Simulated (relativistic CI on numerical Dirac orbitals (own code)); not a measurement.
**Db XIV: q coefficients and field-shift factors**

Calculated at this level of theory: Dirac-Coulomb-Breit CI, separate exchange-only KLI orbitals for each configuration, derivatives by finite differences, unscaled Slater integrals, QED left out (own radial code, finite nucleus).

CI space (outside the closed core [Rn]): 5f6, 5f5 7s, 5f4 7s2. Levels of other configurations are missing.

With x = (α/α₀)² − 1 an excitation energy changes as ω = ω₀ + qx; K = 2q/ω₀ is the relative enhancement. Terms are leading LS components, so labels can repeat. The field-shift factor is F = δν/δ⟨r²⟩ for the transition from the lowest level.

Lowest level 5f6 5D_0.

```tsv
Level	ω₀ (cm⁻¹)	q (cm⁻¹)	F (GHz/fm²)
5f6 5D_1	18950.6	28440	11.9
5f6 7F_2	32260.2	42710	18.4
5f6 7F_3	40978.1	47810	21.3
5f6 5G_6	45517.8	29020	16
5f6 7F_4	47193.4	49940	22.9
5f6 7F_0	49113.9	51870	23.9
5f6 7F_5	50619.7	47750	22.7
5f6 7F_6	62108.7	53870	26.4
5f6 7F_1	64514.4	59420	28.5
5f6 3F_2	64793.0	37190	21.4
5f6 3G_3	68499.2	41470	23.3
5f6 3H_4	73132.3	45150	25.2
5f6 7F_5	73614.8	50100	26.8
```

At this charge energies of transitions that change n are usually good to better than 1 %, and those within a shell (Δn = 0) to a few per cent. Terms inside the open d or f shell come out 10 to 20 % too wide with unscaled integrals. Levels and lines within the n = 5 or 6 shells can be off by up to 10 % or somewhat more, and those that change n by about 2 %, since core polarisation is missing.

(1) Which transition from the lowest level has the largest |K|?

Answers

(1) 5f6 5D_1 at 18950.6 cm⁻¹, K = 3.
